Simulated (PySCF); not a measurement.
Task: Write Cartesian coordinates for `CN(C)C1=CC=CN=C1` as optimised with PBE0-D3(BJ)/def2-SVP.

Result: 
```
atom  x, y, z in Å
C1    -1.8354   -1.2867    0.3268
N2    -1.1785   -0.0983   -0.1445
C3    -1.9442    0.9246   -0.8067
C4     0.1944   -0.0418   -0.1615
C5     0.9969   -1.0811    0.3508
C6     2.3797   -0.9535    0.3194
C7     2.9491    0.1951   -0.2259
N8     2.2077    1.1795   -0.7266
C9     0.8885    1.0696   -0.7010
H10   -2.9197   -1.1205    0.3425
H11   -1.6355   -2.1720   -0.3082
H12   -1.5271   -1.5385    1.3559
H13   -3.0133    0.7136   -0.6818
H14   -1.7513    1.9228   -0.3773
H15   -1.7333    0.9817   -1.8914
H16    0.5474   -1.9820    0.7688
H17    3.0134   -1.7504    0.7154
H18    4.0364    0.3219   -0.2636
H19    0.3320    1.9073   -1.1312
```

Any rigid rotation of these coordinates is as good. Atoms count from 1 in this order. The 5 C–N bonds span 1.324 Å (N8–C9, aromatic) to 1.439 Å (N2–C3, drawn single), a spread of 0.115 Å. Of the pairs four or more bonds apart, C3···H19 is among the closest relative to their van der Waals radii: 2.50 Å, 86 % of the sum of Bondi's values. N2 (aniline-type nitrogen) is almost planar (angles 119.8°, 119.7° and 119.6°, sum 359.1°, 0.08 Å off the plane of its three neighbours). The 6-membered ring C4–C5–C6–C7–N8–C9 has internal angles of 116.0° to 124.1°; it is planar, 0.00 Å rms from its mean plane, widest ring torsion 1°.

Bonds between heavy atoms (Å): C1–N2 1.437, N2–C3 1.439, N2–C4 1.374, C4–C5 1.410, C5–C6 1.389, C6–C7 1.393, C7–N8 1.330, N8–C9 1.324, C4–C9 1.417.

Computed, not measured: PySCF 2.14.0, PBE0-D3(BJ)/def2-SVP geometry optimisation, gas phase.

Point group: near Cs, missed by 0.31 Å at most; the miss may be what the optimiser left on a soft mode. No PBE0-D3(BJ)/def2-SVP frequencies stand behind this structure, so it isn't proved a minimum.

The PBE0-D3(BJ)/def2-SVP geometry optimisation behind this (19 atoms in its input) took 79 s on one thread (processor not recorded).
